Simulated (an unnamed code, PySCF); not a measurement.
Energy difference R1 → P1, each structure at its B3LYP-D3(BJ)/def2-TZVP stationary point, reached from a drawn start; harmonic modes at that level show minima.
R1, C3H8O2 (SMILES COCOC) (charge 0, multiplicity 1):
```xyz
13

C      2.0302     0.6242     0.9578
O      0.7008     0.2023     1.1747
C      0.0058     0.0020    -0.0152
O     -1.2758    -0.4070     0.3445
C     -2.0988    -0.6486    -0.7765
H      2.6024    -0.1211     0.3906
H      2.0673     1.5788     0.4173
H      2.4872     0.7527     1.9366
H     -0.0360     0.9390    -0.6035
H      0.5029    -0.7729    -0.6301
H     -3.0697    -0.9602    -0.3975
H     -1.6906    -1.4446    -1.4125
H     -2.2258     0.2553    -1.3860
```
P1, C3H8O2 (SMILES COCOC) (charge 0, multiplicity 1):
| atom | x (Å) | y (Å) | z (Å) |
|---|---|---|---|
| C | 1.3028 | 1.1684 | 0.6912 |
| O | -0.0151 | 0.7180 | 0.9668 |
| C | -0.8191 | 0.6046 | -0.1748 |
| O | -0.4110 | -0.4036 | -1.0578 |
| C | -0.5634 | -1.7141 | -0.5335 |
| H | 1.8443 | 0.4619 | 0.0573 |
| H | 1.2850 | 2.1460 | 0.1945 |
| H | 1.8119 | 1.2623 | 1.6484 |
| H | -1.8293 | 0.4091 | 0.2011 |
| H | -0.7971 | 1.5293 | -0.7614 |
| H | -0.2630 | -2.4059 | -1.3180 |
| H | -1.6085 | -1.9070 | -0.2629 |
| H | 0.0624 | -1.8689 | 0.3490 |

P less R. No zero-point or thermal terms. One arrangement of each flexible species, with no search for the lowest.

Correlated levels freeze the cores.

Programs: unnamed code; PySCF for the D3/D4 terms. No computed number here is a measurement.

PBE/def2-TZVPP gives -228.8 meV for the reaction energy.

Q: How do the other levels lie against it? Give each less PBE: PBE-D3(BJ)/def2-TZVPP, r2SCAN/def2-TZVPP, PBE0/def2-TZVPP, wB97M-V/def2-TZVPP, B2PLYP/def2-TZVPP, MP2/cc-pVQZ, CCSD(T)/cc-pVTZ.

A: PBE-D3(BJ)/def2-TZVPP -13.8; r2SCAN/def2-TZVPP -7.2; PBE0/def2-TZVPP 12.9; wB97M-V/def2-TZVPP -17.9; B2PLYP/def2-TZVPP -9.8; MP2/cc-pVQZ -22.4; CCSD(T)/cc-pVTZ -32.1 meV. 1 of 7 lie above PBE; the widest gap is to CCSD(T)/cc-pVTZ.
